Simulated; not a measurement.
Results of a calculation; reference values are marked as such.
The plutonium ion Pu12+, configuration [Hg] 6p2 (the NIST ground configuration). Level of theory: scalar-relativistic Kohn-Sham, r2SCAN, spin-polarised, spherical densities, finite nucleus; open shells are filled with parallel spins first (spin-orbit coupling, left out, can overturn this in heavy ions); meta-GGA in the generalised Kohn-Sham scheme; Fermi nuclear charge, rms radius 5.8948 fm (a radial shooting solver on a logarithmic mesh with Libxc functionals).

Normalised radial functions P(r) = r R(r), r in bohr:

```
   r/bohr * 5d down, o 6p up (the largest magnitude, 1.31, reaches the edge; | marks zero, & curves that meet)
 0.001088                             &
 0.001452                             &
 0.001936                             &
 0.002562                             &
 0.003417                             &
 0.004557                             *o
 0.006029                             *o
 0.008042                             * o
  0.01073                             * o
  0.01419                             |* o
  0.01893                             |*  o
  0.02525                             | *  o
   0.0334                             |   &
  0.04455                             |  o  *
  0.05942                             o        *
  0.07862                         o   |          *
   0.1049                       o     |        *
   0.1399                         o   |  *
   0.1851                      *      |  o
   0.2468              *              |        o
   0.3292                  *          |    o
   0.4391                      o      |   *
   0.5809                o            |                    *
   0.7748                         o   |                          *
    1.033                             |             o     *
    1.367                             |        *            o
    1.824                             | *            o
    2.432                             *    o
    3.218                             *o
    4.293                             &
```

5d down: eigenvalue -300.44 eV, 2 radial nodes at r = 0.152, 0.411 bohr, <r> = 0.808 bohr, 90 % of the charge inside 1.16 bohr. 6p up: eigenvalue -184.14 eV, 4 radial nodes at r = 0.0578, 0.164, 0.374, 0.824 bohr, <r> = 1.40 bohr, 90 % of the charge inside 1.95 bohr.

Time and hardware: the run behind this took 0.3 s (wall time) on one thread (processor not recorded).
